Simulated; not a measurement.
The input (input.yaml):

```yaml
crystal:
  periodic: [false, false, false]
  atoms:
    - { symbol: Ta, position_ang: [0.425063, 0.210431, -0.089939] }
    - { symbol: "N", position_ang: [2.510456, 0.05675, -0.247687] }
    - { symbol: H, position_ang: [3.167692, 0.113164, 0.534879] }
    - { symbol: H, position_ang: [3.008432, 0.165001, -1.136915] }
    - { symbol: "N", position_ang: [-0.357207, 0.242484, 1.747939] }
    - { symbol: H, position_ang: [-0.732864, -0.57825, 2.234028] }
    - { symbol: H, position_ang: [-0.676223, 1.105538, 2.199606] }
    - { symbol: "N", position_ang: [-0.524706, 0.414712, -1.840051] }
    - { symbol: H, position_ang: [-1.007539, -0.357492, -2.311932] }
    - { symbol: H, position_ang: [-0.83082, 1.318595, -2.215527] }
    - { symbol: F, position_ang: [0.295698, 2.117746, -0.001694] }
    - { symbol: F, position_ang: [-0.105962, -1.630438, -0.233518] }
    - { symbol: Si, position_ang: [1.548312, -2.921671, 1.69672] }
    - { symbol: H, position_ang: [1.052728, -3.961767, 0.738585] }
    - { symbol: H, position_ang: [2.527546, -3.585312, 2.635884] }
    - { symbol: H, position_ang: [0.412193, -2.428715, 2.540821] }
    - { symbol: H, position_ang: [2.231001, -1.811475, 1.004101] }
basis:
  gaussian: { orbitals: def2-SVP }
hamiltonian:
  xc: pbe
relax:
  f_tol: 0.03
  max_steps: 50
```

Launched with:

```bash
$ dft run input.yaml --threads 4 --pin off --max-ram 5120MiB --backend cpu --events-out ev --progress --plain --runs-dir out
```

Hardware: 4 threads of Arm Neoverse V2, on a shared host.

Task: Roughly how long does this run take, and how much memory?

Result: 39 s, with a peak of 0.26 GiB, for 13 ionic steps.
